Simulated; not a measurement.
`C[SiH](C)S[SiH2]Cl` at its PBE0-D4/def2-TZVP geometry, where that method's forces vanish. Charge 0, multiplicity 1.

```csv
atom,x (Å),y (Å),z (Å)
C1,-1.610,-0.555,-0.065
Si2,0.148,-0.989,-0.510
C3,0.763,-0.001,-1.963
S4,1.497,-0.746,1.170
Si5,0.698,0.946,2.136
Cl6,0.588,2.603,0.910
H7,-1.729,0.515,0.121
H8,-1.947,-1.102,0.817
H9,-2.262,-0.821,-0.902
H10,0.257,-2.445,-0.798
H11,0.138,-0.190,-2.840
H12,1.792,-0.273,-2.209
H13,0.736,1.068,-1.742
H14,-0.681,0.721,2.623
H15,1.611,1.270,3.253
```

(1) For each bond, give half the difference of the two atoms' forces along it (eV/Å; positive pushes the atoms apart) under PBE-D4, r2SCAN-D4, B3LYP-D4, ωB97M-V in def2-TZVPP. (Estimate.)

## Answers

(1) Computed: 
```tsv
bond	length (Å)	PBE-D4	r2SCAN-D4	B3LYP-D4	ωB97M-V
C1–Si2	1.865	-0.02	0.00	0.09	0.03
C1–H7	1.092	0.11	0.00	-0.06	-0.03
C1–H8	1.091	0.10	-0.01	-0.04	-0.03
C1–H9	1.094	0.10	-0.01	-0.05	-0.04
Si2–C3	1.862	0.00	0.00	0.07	0.02
Si2–S4	2.168	0.10	0.05	0.10	0.05
Si2–H10	1.487	0.08	-0.03	-0.17	-0.16
C3–H11	1.094	0.11	-0.01	-0.04	-0.04
C3–H12	1.092	0.10	-0.01	-0.04	-0.04
C3–H13	1.092	0.11	-0.01	-0.06	-0.03
S4–Si5	2.106	0.10	0.03	0.13	0.07
Si5–Cl6	2.065	0.18	0.06	0.22	0.10
Si5–H14	1.479	0.07	-0.03	-0.13	-0.15
Si5–H15	1.479	0.08	-0.04	-0.16	-0.17
```

B3LYP here is the variant with VWN-RPA as its local correlation; programs differ in this.

Wall times of runs on this molecule (15 atoms): PBE0-D4/def2-TZVPP single point, 8.5 s; PBE-D4/def2-TZVPP single point, 9.5 s; r2SCAN-D4/def2-TZVPP single point, 11 s; B3LYP-D4/def2-TZVPP single point, 13 s; wB97M-V/def2-TZVPP single point, 15 s; PBE0-D4/def2-TZVP relaxation, 62 s. They ran on one NVIDIA H100 GPU, with 2 threads of AMD EPYC 7R13. The hosts and some GPUs were shared, and the program was a development build.
